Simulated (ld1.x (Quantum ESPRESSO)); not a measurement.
## Rh (Z = 45): TM pseudisation with PBE, scalar-relativistic reference atom.

Rh, norm-conserving Troullier–Martins (Kleinman–Bylander form), made with ld1.x (Quantum ESPRESSO) 7.5 (PBE, scalar-relativistic). Core [Kr], reference 4d8 5s0.5 5p0.5. Waves: 5s (bound): rc 2.45 bohr; 4d (bound): rc 1.50 bohr; 5p (bound): rc 3.10 bohr. Local part: the p channel. Core correction: a·sin(br)/r model core inside 0.75 bohr.

All-electron outer shells of the reference configuration (PBE, scalar-relativistic, ld1.x):

```
shell  level (eV)  outermost node (bohr)  outermost maximum (bohr)
   4s      -83.42                   0.47                      0.88
   4p      -51.36                   0.47                      0.94
   4d       -6.85                   0.46                      1.14
   5s       -4.93                   1.19                      2.63
   5p       -1.33                   1.35                      3.78
```

Question: Estimate the cutoffs (Ry, on a coarse ladder) from which the occupation-weighted sum of valence levels, in a spherical-Bessel basis at the reference potential, stays within 10 and 1 mRy of its value at 400 Ry.

Answer: 60 Ry and 70 Ry.

Question: What does a ghost test show?

Answer: No extra level below or beside the all-electron valence levels (s, d, p, f tested).

Question: Which valence shell sets the plane-wave cutoff?

Answer: 4d: its level needs 60 Ry to come within 1 mRy, against 15 Ry for 5s.

Question: Tests: 4d8 5s1 5p0; 4d8 5s0 5p0; 4d7 5s0 5p0; 4d6 5s0 5p0; 4d5 5s0 5p0; 4d7 5s1 5p1; 4d7 5s1 5p0. Which has the largest error in its energy relative to the reference configuration, and how large is it?

Answer: 4d5 5s0 5p0, with -2350 meV (all-electron minus pseudo) on +104.66 eV.

The calculation behind this took 1.2 s of wall time on one thread (processor not recorded).
